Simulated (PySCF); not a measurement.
BrCs (SMILES [Br][Cs]), singlet, geometry from GFN2-xTB (such geometries of metal compounds can be far from the true shape) (core potentials on Cs).

The PySCF input:
```python
from pyscf import gto, scf, mcscf
import numpy

mol = gto.Mole()
mol.atom = '''
    Cs   -0.000000   -0.000000   -1.192498
    Br    0.000000    0.000000    1.873925
'''
mol.basis = 'def2-svp'
mol.ecp = {'Cs': 'def2-svp'}
mol.charge = 0
mol.spin = 0
mol.verbose = 4
mol.build()

mf = scf.RHF(mol)
mf.kernel()
mc = mcscf.CASSCF(mf, 3, 2)
mc.fix_spin_(ss=0.0)
mc.kernel()
occ = numpy.linalg.eigvalsh(mc.fcisolver.make_rdm1(mc.ci, mc.ncas, mc.nelecas))[::-1]
ss = mc.fcisolver.spin_square(mc.ci, mc.ncas, mc.nelecas)[0]
print('natural occupations', occ.round(4), ' <S^2>', round(ss, 4))
```

Problem. What does this run give for the SCF-reference dipole moment, SCF-reference HOMO energy, SCF-reference HOMO-LUMO gap, SCF-reference Mulliken (on the basis functions themselves) charges in atom order?

Solution. 
The SCF-reference dipole moment comes out as 11.26 D and the SCF-reference HOMO energy comes out as -8.19 eV. The SCF-reference HOMO-LUMO gap is 7.98 eV and the SCF-reference Mulliken (on the basis functions themselves) charges in atom order comes out as Cs1 0.69, Br2 -0.69.
